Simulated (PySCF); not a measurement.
An unknown is described by computed data only.

Formula: C3H13OPSi2.

| Property | Result |
| --- | --- |
| UV, strongest line | among the 10 lowest singlet transitions: S6 at 6.85 eV (181 nm, f = 0.185) [TDDFT PBE0/def2-SVPD] |
| 13C NMR | chemical shifts (computed TMS as zero) by class: 61.8 (1 C), 26.0 (1 C), 24.4 (1 C) ppm [GIAO HF/pcSseg-1] |
| NMR, other nuclei | isotropic shieldings of nuclei other than C and H, by class: 305 (1 O), 396 (1 Si), 484 (1 Si), 604 (1 P) ppm [GIAO HF/pcSseg-1] |
| XPS | Si2p3/2 106.4, Si2p3/2 106.8, P2p3/2 136.1, C1s 290.6, C1s 290.6, C1s 292.2, O1s 537.6, Si1s 1846.1, Si1s 1846.7, P1s 2149.7 eV [ΔSCF SCAN, pcX-2 on the ionised atom, pcseg-1 elsewhere, spin-free X2C, 2p3/2 from a spin–orbit splitting computed afterwards within the 2p shell] |
| Dipole | 1.50 D [PBE0/def2-SVPD] |
| Rotational structure | rotational constants A, B, C: 1.652, 0.871, 0.665 GHz [PBE0-D3(BJ)/def2-SVP] |
| Triplet | lowest triplet excitation (Tamm–Dancoff): 5.04 eV [TDA PBE0/def2-SVPD] |
| Valence photoelectron | vertical ionisation energy: 8.95 eV [ΔSCF PBE0/def2-SVPD] |
| UV, first state | lowest singlet excitation: 5.91 eV (210 nm, f = 0.077) [TDDFT PBE0/def2-SVPD] |

Electronic properties: PySCF, gas phase, density fitting. Levels stand in brackets. The structure is a single PBE0-D3(BJ)/def2-SVP conformer in the gas phase; no vibrational or solvent corrections. NMR classes are plain means over equivalent atoms (diastereotopic ones count apart unless rotation or inversion swaps them), as if these changed places fast.

Question: Give a SMILES that accounts for the data.

Answer: Numbering: `[CH3:1][CH:2]([CH3:3])[O:4][Si@@H:5]([SiH3:6])[PH2:7]`. 3 carbons fall into 3 classes; from least to most shielded: sp3 carbon bound to oxygen [C2] (61.8 ppm), methyl carbon [C3] (26.0 ppm), methyl carbon [C1] (24.4 ppm). The other shieldings belong to: 305 ppm, silyl ether oxygen [O4]; 396 ppm, oxygen-bound silicon [Si5]; 484 ppm, SiH3 silicon [Si6]; 604 ppm, three-coordinate phosphorus [P7]. The core levels belong to: Si2p3/2 106.4 eV, SiH3 silicon [Si6]; Si2p3/2 106.8 eV, oxygen-bound silicon [Si5]; P2p3/2 136.1 eV, three-coordinate phosphorus [P7]; C1s 290.6 eV, methyl carbon [C3]; C1s 290.6 eV, methyl carbon [C1]; C1s 292.2 eV, sp3 carbon bound to oxygen [C2]; O1s 537.6 eV, silyl ether oxygen [O4]; Si1s 1846.1 eV, SiH3 silicon [Si6]; Si1s 1846.7 eV, oxygen-bound silicon [Si5]; P1s 2149.7 eV, three-coordinate phosphorus [P7]. The first electron is taken from the HOMO, whose largest Löwdin shares are 0.47 on the three-coordinate phosphorus, 0.17 on the oxygen-bound silicon, 0.15 on the SiH3 silicon and 0.05 on the silyl ether oxygen. The optimised geometry has point group C1 and is an asymmetric top. Structure: `CC(C)O[Si@@H]([SiH3])P`. Computed isomers that give other values at the same levels: `CC(C)[Si@@H](P)O[SiH3]` (13C chemical shifts (computed TMS as zero) by class: 16.2 (1 C), 15.5 (1 C), 11.4 (1 C) ppm); `CCC[Si@H](P)O[SiH3]` (13C chemical shifts (computed TMS as zero) by class: 19.3 (1 C), 16.5 (1 C), 15.8 (1 C) ppm); `CO[Si@@](C)(P)[SiH2]C` (13C chemical shifts (computed TMS as zero) by class: 48.1 (1 C), -0.7 (1 C), -10.0 (1 C) ppm). The assignments are read from this structure; whether some other isomer fits the data as well wasn't checked. The mirror image fits equally.

Conformer computed: `[CH3:1][CH:2]([CH3:3])[O:4][Si@@H:5]([SiH3:6])[PH2:7]`: C1–C2–O4–Si5 70°, C2–O4–Si5–Si6 38°, H–P7–Si5–O4 -83°, H–P7–Si5–O4 -177°.

Time and hardware: 7 timed runs behind this (inputs of 20 atoms) took 21 s to 8.5 min of wall time each (median 42 s), on one thread of AMD EPYC or Arm Neoverse V1. Among them: HF/pcSseg-1 NMR shielding (4 runs), 21 to 42 s each; PBE0-D3(BJ)/def2-SVP geometry optimisation, 7.6 min; TDDFT PBE0/def2-SVPD, 8.5 min. Each time covers all that its run computed. The hosts were shared with other jobs.
